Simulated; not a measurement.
Reactions of CH3FO3, SMILES `OC(O)(O)F`.

Isolated molecules relaxed with PBE0-D4/def2-TZVP; ΔE leaves out vibrations. CBS: MP2 limit from def2 TZ/QZ plus the TZ coupled-cluster correction, frozen cores. This one scheme is used for every species, atoms too. Functionals use def2-TZVPP. No spin–orbit coupling; open shells (•) take unrestricted orbitals. Spin–orbit coupling would lower the free atoms: a little for C, F, O. Each species was taken in one conformer, which may not be the lowest.

```
                                         reaction  ωB97M-V (kJ/mol)  CCSD/CBS(def2) (kJ/mol)
            `OC(O)(O)F` + H₂O → `OC(O)(O)O` + H–F                -2                       -6
`OC(O)(O)F` + `O[SiH3]` → `OC(O)(F)O[SiH3]` + H₂O                -1                       -4
              `OC(O)(O)F` → C• + F• + 3 H• + 3 O•              3168                     3095
           `OC(O)(O)F` + HCl → `OC(O)(F)Cl` + H₂O                41                       40
                `OC(O)(O)F` + H₂ → `OC(O)F` + H₂O               -35                      -50
                `OC(O)(O)F` + H₂ → `OC(O)O` + H–F               -29                      -48
```

(1) Give the CCSD(T)/CBS values in the same order. (Best estimate.)

Largest T1 diagnostic: 0.012, for `OC(O)(F)O[SiH3]`.

Results:

(1) The calculation gave: -6, -5, 3162, 37, -46, -45 kJ/mol.

Wall times of runs on species here (2 to 11 atoms): PBE0-D4/def2-TZVPP single point (11 runs), 0.05 to 3.6 s each on 2 to 4 threads; PBE0-D4/def2-TZVP vibrational analysis (10 runs), 0.15 s to 2.4 min each on 2 threads. They ran on various Arm Neoverse and Intel Xeon processors (where recorded). Some hosts were shared, so the times are rough. The program was a development build.
